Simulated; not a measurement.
Reactions of C2ClF3 (`FC(F)=C(F)Cl`).

Isolated molecules relaxed with PBE0-D4/def2-TZVP; ΔE leaves out vibrations. CBS: MP2 limit from def2 TZ/QZ plus the TZ coupled-cluster correction, frozen cores. Small cases extrapolate CCSD(T) itself. Double bonds are as drawn, so ΔE can hold a change between cis and trans. Functionals use def2-TZVPP. No spin–orbit coupling; open shells (•) take unrestricted orbitals. Spin–orbit coupling would lower the free atoms: a little for C, Cl, F. Elements past krypton have def2 core potentials. For I outer-core shells are correlated without core-valence functions, so the limit isn't a true one: a few kJ/mol of doubt a bond, and 10 to 20 or more in all where bonds break to atoms.

```tsv
reaction	CCSD(T)/CBS(def2) (kcal/mol)
`FC(F)=C(F)Cl` + H₂ → `FC(F)=CCl` + H–F	-32.7
`FC(F)=C(F)Cl` + H₂ → `F/C=C(\F)Cl` + H–F	-26.4
`FC(F)=C(F)Cl` → 2 C• + Cl• + 3 F•	?
`FC(F)=C(F)Cl` + H₂ → `FC=C(F)F` + HCl	-23.3
`FC(F)=C(F)Cl` + HI → `FC(F)=C(F)I` + HCl	-4.2
`FC(F)=C(F)Cl` + HCl → `F/C(Cl)=C(\F)Cl` + H–F	?
```

(1) Fill in the missing values. (An estimate is asked.)

Largest T1 diagnostic: 0.013, for `FC=C(F)F`.

Extrapolated directly: `FC(F)=C(F)Cl` → 2 C• + Cl• + 3 F•.

Answers

(1) The program gave: `FC(F)=C(F)Cl` → 2 C• + Cl• + 3 F•: +557.1 kcal/mol; `FC(F)=C(F)Cl` + HCl → `F/C(Cl)=C(\F)Cl` + H–F: -3.8 kcal/mol.

Wall times of runs on species here (2 to 6 atoms): PBE0-D4/def2-TZVPP single point (10 runs), 0.05 to 2.2 s each; CCSD(T)/def2-TZVPP single point (10 runs), 0.1 to 86 s each. They ran on 2 to 4 threads of various Arm Neoverse and Intel Xeon processors (where recorded). Some hosts were shared, and the program was a development build.
